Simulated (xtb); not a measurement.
xtb input (GFN2-xTB):

```bash
xtb mol.xyz --gfn 2 --sp --chrg 1 --uhf 1
```
mol.xyz:
```
3

Cd     0.00000000     0.00000000     0.00000000
F     -0.00000000    -0.00000000    -1.98321814
F      0.00000000     0.00000000     1.98321814
```

Output:

```
           -------------------------------------------------
          |                Calculation Setup                |
           -------------------------------------------------

           -------------------------------------------------
          |                 G F N 2 - x T B                 |
           -------------------------------------------------

        Reference                      10.1021/acs.jctc.8b01176
      * Hamiltonian:
        H0-scaling (s, p, d)           1.850000    2.230000    2.230000
        zeta-weighting                 0.500000
      * Dispersion:
        s8                             2.700000
        a1                             0.520000
        a2                             5.000000
        s9                             5.000000
      * Repulsion:
        kExp                           1.500000    1.000000
        rExp                           1.000000
      * Coulomb:
        alpha                          2.000000
        third order                    shell-resolved
        anisotropic                    true
        a3                             3.000000
        a5                             4.000000
        cn-shift                       1.200000
        cn-exp                         4.000000
        max-rad                        5.000000

          ...................................................
          :                      SETUP                      :
          :.................................................:
          :  # basis functions                  12          :
          :  # atomic orbitals                  12          :
          :  # shells                            6          :
          :  # electrons                        15          :
          :  max. iterations                   250          :
          :  Hamiltonian                  GFN2-xTB          :
          :  restarted?                      false          :
          :  GBSA solvation                  false          :
          :  PC potential                    false          :
          :  electronic temp.          300.0000000     K    :
          :  accuracy                    1.0000000          :
          :  -> integral cutoff          0.2500000E+02      :
          :  -> integral neglect         0.1000000E-07      :
          :  -> SCF convergence          0.1000000E-05 Eh   :
          :  -> wf. convergence          0.1000000E-03 e    :
          :  Broyden damping             0.4000000          :
          :  net charge                          1          :
          :  unpaired electrons                  1          :
          ...................................................

 iter      E             dE          RMSdq      gap      omega  full diag
   1     -9.4068997 -0.940690E+01  0.317E+01    3.13       0.0  T
   2     -9.4121960 -0.529632E-02  0.177E+01    4.07       1.0  T
   3     -9.3259002  0.862958E-01  0.488E+00    2.47       1.0  T
   4     -9.4224028 -0.965026E-01  0.104E+00    3.64       1.0  T
   5     -9.4223899  0.129783E-04  0.546E-01    3.61       1.0  T
   6     -9.4224225 -0.326539E-04  0.156E-01    3.64       1.0  T
   7     -9.4224234 -0.916311E-06  0.278E-02    3.64       2.1  T
   8     -9.4224237 -0.265094E-06  0.400E-03    3.64      14.4  T
   9     -9.4224229  0.829352E-06  0.120E-02    3.64       4.8  T
  10     -9.4224238 -0.908134E-06  0.434E-04    3.64     133.0  T
  11     -9.4224238 -0.912284E-10  0.215E-04    3.64     268.0  T

   *** convergence criteria satisfied after 11 iterations ***

         #    Occupation            Energy/Eh            Energy/eV
      -------------------------------------------------------------
         1        2.0000           -1.1435782             -31.1183
         2        2.0000           -1.1304127             -30.7601
         3        2.0000           -0.8757140             -23.8294
         4        1.9979           -0.8316820             -22.6312
         5        1.9979           -0.8316820             -22.6312
         6        1.8874           -0.8277813             -22.5251
         7        1.5584           -0.8260424             -22.4778
         8        1.5584           -0.8260424             -22.4778 (HOMO)
         9                         -0.6921199             -18.8335 (LUMO)
        10                         -0.3926853             -10.6855
        11                         -0.3926853             -10.6855
        12                          0.0617933               1.6815
      -------------------------------------------------------------
                  HL-Gap            0.1339224 Eh            3.6442 eV
             Fermi-level           -0.7924504 Eh          -21.5637 eV

 SCC (total)                   0 d,  0 h,  0 min,  0.002 sec
 SCC setup                      ...        0 min,  0.000 sec (  3.929%)
 Dispersion                     ...        0 min,  0.000 sec (  1.432%)
 classical contributions        ...        0 min,  0.000 sec (  0.833%)
 integral evaluation            ...        0 min,  0.000 sec ( 12.936%)
 iterations                     ...        0 min,  0.001 sec ( 57.370%)
 molecular gradient             ...        0 min,  0.000 sec ( 18.129%)
 printout                       ...        0 min,  0.000 sec (  4.881%)

         :::::::::::::::::::::::::::::::::::::::::::::::::::::
         ::                     SUMMARY                     ::
         :::::::::::::::::::::::::::::::::::::::::::::::::::::
         :: total energy              -9.420652798872 Eh    ::
         :: gradient norm              0.004435079400 Eh/a0 ::
         :: HOMO-LUMO gap              3.644214969820 eV    ::
         ::.................................................::
         :: SCC energy                -9.422423820755 Eh    ::
         :: -> isotropic ES            0.247017189150 Eh    ::
         :: -> anisotropic ES          0.000750979217 Eh    ::
         :: -> anisotropic XC         -0.001183778483 Eh    ::
         :: -> dispersion             -0.000622456371 Eh    ::
         :: repulsion energy           0.001771021883 Eh    ::
         :: add. restraining           0.000000000000 Eh    ::
         :: total charge               1.000000000000 e     ::
         :::::::::::::::::::::::::::::::::::::::::::::::::::::

           -------------------------------------------------
          |                Property Printout                |
           -------------------------------------------------

    * Orbital Energies and Occupations

         #    Occupation            Energy/Eh            Energy/eV
      -------------------------------------------------------------
         1        2.0000           -1.1435782             -31.1183
         2        2.0000           -1.1304127             -30.7601
         3        2.0000           -0.8757140             -23.8294
         4        1.9979           -0.8316820             -22.6312
         5        1.9979           -0.8316820             -22.6312
         6        1.8874           -0.8277813             -22.5251
         7        1.5584           -0.8260424             -22.4778
         8        1.5584           -0.8260424             -22.4778 (HOMO)
         9                         -0.6921199             -18.8335 (LUMO)
        10                         -0.3926853             -10.6855
        11                         -0.3926853             -10.6855
        12                          0.0617933               1.6815
      -------------------------------------------------------------
                  HL-Gap            0.1339224 Eh            3.6442 eV
             Fermi-level           -0.7924504 Eh          -21.5637 eV

     #   Z          covCN         q      C6AA      α(0)
     1  48 Cd       1.343     0.766   182.054    25.899
Note: The following floating-point exceptions are signalling: IEEE_DENORMAL
normal termination of xtb
     2   9 F        0.671     0.117     8.441     3.430
     3   9 F        0.671     0.117     8.441     3.430

 Mol. C6AA /au·bohr⁶  :        360.708851
 Mol. C8AA /au·bohr⁸  :      23396.270247
 Mol. α(0) /au        :         32.758573

Wiberg/Mayer (AO) data.
largest (>0.10) Wiberg bond orders for each atom

 ---------------------------------------------------------------------------
     #   Z sym  total        # sym  WBO       # sym  WBO       # sym  WBO
 ---------------------------------------------------------------------------
     1  48 Cd   1.630 --     2 F    0.815     3 F    0.815
     2   9 F    1.132 --     1 Cd   0.815     3 F    0.317
     3   9 F    1.132 --     1 Cd   0.815     2 F    0.317
 ---------------------------------------------------------------------------

Topologies differ in total number of bonds
Writing topology from bond orders to xtbtopo.mol

molecular dipole:
                 x           y           z       tot (Debye)
 q only:        0.000       0.000      -0.000
   full:       -0.000      -0.000      -0.000       0.000
molecular quadrupole (traceless):
                xx          xy          yy          xz          yz          zz
 q only:       -1.646       0.000      -1.646       0.000       0.000       3.292
  q+dip:       -0.471       0.000      -0.471       0.000       0.000       0.943
   full:        1.479       0.000       1.479       0.000       0.000      -2.957

           -------------------------------------------------
          | TOTAL ENERGY               -9.420652798872 Eh   |
          | GRADIENT NORM               0.004435079400 Eh/α |
          | HOMO-LUMO GAP               3.644214969820 eV   |
           -------------------------------------------------

------------------------------------------------------------------------
------------------------------------------------------------------------
 total:
 SCF:
```
